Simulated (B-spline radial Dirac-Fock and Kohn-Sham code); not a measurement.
## Fr⁷²⁺: scattering cross sections and density moments

System: francium as Fr⁷²⁺ in the configuration 1s2 2s2 2p6 3s2 3p3.

Calculated with a radial B-spline solver, using Dirac-Fock densities.

```
Sum of ⟨r⟩                          : 1.229 bohr
Sum of ⟨r²⟩                         : 0.1603 bohr²
Sum of ⟨1/r⟩                        : 473.02 per bohr
Langevin diamagnetic susceptibility : -0.127 × 10⁻⁶ cm³/mol
Lamb shielding (α²/3)Σ⟨1/r⟩         : 8396 ppm
```

Coherent scattering is the Thomson cross section weighted by f₀², without anomalous dispersion; incoherent scattering is Klein-Nishina weighted by S. The Lamb formula is the non-relativistic shielding expression. Electron correlation is left out. A dash stands where the photon energy is too low for the impulse approximation behind that column.

```tsv
hν (keV)	coherent (b)	incoherent (b)	incoherent per electron (b)
1	149.6	–	–
5	147.8	–	–
8.0478	144.9	–	–
30	103.0	–	–
50	69.05	2.770	0.185
200	11.32	4.498	0.300
500	2.394	3.893	0.260
1000	0.6568	3.026	0.202
```

Incoherent scattering overtakes coherent scattering between 200 and 500 keV.
